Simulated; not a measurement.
A set of 12 reactions (group exchange), with CCSD(T)/CBS values in kJ/mol:

```json
{"reaction": "`C[S][Mg][OH]` + `C#CC=O` → `CC#CC=O` + `[OH][Mg][SH]`", "ΔE": "-60.7"}
{"reaction": "`COC(=O)CC#N` + CH₄ → `CCC(=O)OC` + `C#N`", "ΔE": "17.6"}
{"reaction": "`CBC[SeH]` + `COCO` → `COC(O)[SeH]` + `CBC`", "ΔE": "29.2"}
{"reaction": "`C[BH][Ga]([CH3])[F]` + `CC[SiH3]` → `CB[SiH2]CC` + `[CH3][GaH][F]`", "ΔE": "12.1"}
{"reaction": "`CC#CCF` + `C#C` → `C#CC#CC` + `CF`", "ΔE": "-31.3"}
{"reaction": "`[GeH3][C]#[C][GeH3]` + `BB` → `B[BH][GeH3]` + `C#[C][GeH3]`", "ΔE": "9.5"}
{"reaction": "`O[SiH2][GeH3]` + `C[SiH2]O` → `C[SiH](O)[SiH2]O` + GeH₄", "ΔE": "22.1"}
{"reaction": "`C#C[SiH](C)OC` + `[NH2][GeH3]` → `C#[C][GeH2][NH2]` + `CO[SiH2]C`", "ΔE": "25.4"}
{"reaction": "`N=[C](N)[AlH][F]` + `BO` → `N=C(N)BO` + `[F][AlH2]`", "ΔE": "-12.6"}
{"reaction": "`CBC[SeH]` + `F[SiH2]F` → `F[SiH](F)[SeH]` + `CBC`", "ΔE": "-84.2"}
{"reaction": "`[OH][Al]([OH])[OH]` + `OC(F)(Cl)Cl` → `[OH][Al]([OH])[Cl]` + `OC(O)(F)Cl`", "ΔE": "-61.4"}
{"reaction": "`CS[S][GeH3]` + `CC(N)O` → `N[CH](O)[GeH3]` + `CSSC`", "ΔE": "113.3"}
```

Program: an electronic-structure code. Geometries: PBE0-D4/def2-TZVP. ΔE: electronic, gas phase. CCSD(T)/CBS adds triple-zeta CCSD(T) − MP2 to the extrapolated MP2 energy (def2 sets, frozen cores). This one scheme is used for every species. Functionals use def2-TZVPP. B3LYP here is the variant with VWN-RPA as its local correlation; programs differ in this. For Ga, Ge, Mg, Se outer-core shells are correlated without core-valence functions, which leaves a few kJ/mol of doubt a bond. Scalar relativity is left out up to krypton. One conformer a species, not always the lowest. Close contacts that the SMILES don't draw, and that count in the energies: Se···B 2.35 Å in `CBC[SeH]`.

Problem. Give the mean, mean absolute and largest difference (level minus CCSD(T)/CBS, kJ/mol) for: r2SCAN-D4, PBE0-D4, B3LYP-D4, ωB97X-V, PBE, r2SCAN, HF/def2-TZVPP, SCS-MP2/def2-TZVPP, CCSD/def2-TZVPP, CCSD(T)/def2-TZVPP, MP2/def2-QZVPP, SCS-MP2/def2-QZVPP, HF/CBS(def2), CCSD/CBS(def2). (Estimate.)

Solution. The calculation gave: 
| level | mean | mean absolute | largest |
| --- | --- | --- | --- |
| r2SCAN-D4 | -3.4 | 6.3 | -17.8 |
| PBE0-D4 | -3.0 | 5.3 | -12.4 |
| B3LYP-D4 | -1.9 | 4.7 | -13.6 |
| ωB97X-V | -2.1 | 4.1 | -7.7 |
| PBE | -2.9 | 6.4 | -19.4 |
| r2SCAN | -3.3 | 6.2 | -17.9 |
| HF/def2-TZVPP | -3.0 | 10.9 | -26.7 |
| SCS-MP2/def2-TZVPP | 2.0 | 3.7 | 14.1 |
| CCSD/def2-TZVPP | -0.2 | 2.9 | -7.7 |
| CCSD(T)/def2-TZVPP | 0.4 | 2.8 | 7.5 |
| MP2/def2-QZVPP | 1.7 | 3.8 | -9.3 |
| SCS-MP2/def2-QZVPP | 1.7 | 2.9 | 11.9 |
| HF/CBS(def2) | -3.0 | 10.7 | -24.8 |
| CCSD/CBS(def2) | -0.6 | 1.9 | -5.3 |

The largest T1 diagnostic in the set is 0.016, for `C#CC=O` (customary mark 0.02).

CCSD(T)/CBS is a level of theory with its own doubt, and the functionals carry their triple-zeta basis error, so these figures describe this set and don't rank the functionals.

Wall-clock times of runs on species here (3 to 16 atoms): PBE0-D4/def2-TZVPP single point (46 runs), 0.25 to 11 s each on 2 to 4 threads, plus one NVIDIA H100 GPU for 2 of the runs; B3LYP-D4/def2-TZVPP single point (46 runs), 0.35 to 15 s each on 2 to 4 threads, plus one NVIDIA H100 GPU for 2 of the runs; wB97X-V/def2-TZVPP single point (46 runs), 0.75 to 23 s each on 2 to 4 threads, plus one NVIDIA H100 GPU for 2 of the runs; MP2/def2-QZVPP single point (33 runs), 3.2 to 77 s each on 2 to 4 threads, plus one NVIDIA H100 GPU for 2 of the runs; PBE0-D4/def2-TZVP relaxation (46 runs), 0.85 to 92 s each on 2 to 4 threads, plus one NVIDIA H100 GPU for 4 of the runs; PBE0-D4/def2-TZVP vibrational analysis (40 runs), 1.7 s to 9.3 min each on 2 to 4 threads, plus one NVIDIA H100 GPU for 3 of the runs. They ran on various AMD EPYC, Arm Neoverse and Intel Xeon processors (where recorded). Some hosts and some GPUs were shared, and the program was a development build.
